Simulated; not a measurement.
Calculated with an electronic-structure code (gas phase, PBE0-D4/def2-TZVP geometries, no zero-point term in ΔE). CBS: MP2 limit from def2 TZ/QZ plus the TZ coupled-cluster correction, frozen cores. Functionals use def2-TZVPP. One conformer a species, not always the lowest.

Consider the ligand exchange at the Si–O bond: `CC[Si]O[SiH3]` + `C[SiH](N)S` → `C[SiH](S)N[SiH3]` + `CC[Si]O`.

CCSD(T)/CBS gives +35.6 kJ/mol.

Question: Another level gave +37.5 kJ/mol. Which?
A. HF/def2-TZVPP
B. SCS-MP2/def2-TZVPP
C. PBE/def2-TZVPP
D. r2SCAN-D4/def2-TZVPP

Answer: B. SCS-MP2/def2-TZVPP 37.5, HF/def2-TZVPP 51.2, PBE 28.3, r2SCAN-D4 33.5 kJ/mol.

Largest T1 diagnostic among the species: 0.013.

From PBE to PBE0 (25 % exact exchange), in def2-TZVPP and without D4, ΔE moves by +3.1 kJ/mol. In def2-TZVPP, CCSD(T) changes the Hartree–Fock value by −16.7 kJ/mol (the triples alone add −2.7 kJ/mol) and MP2 changes it by −17.3 kJ/mol.

CCSD(T)/CBS has its own doubt, a few kJ/mol and more with outer-core shells, so smaller differences from it don't rank the levels.

Wall-clock times of runs on species here: PBE0-D4/def2-TZVP vibrational analysis (2 runs), 71 s to 2.3 min each. They ran on 4 threads of Arm Neoverse V2 (where recorded). Some shared hosts; development build.
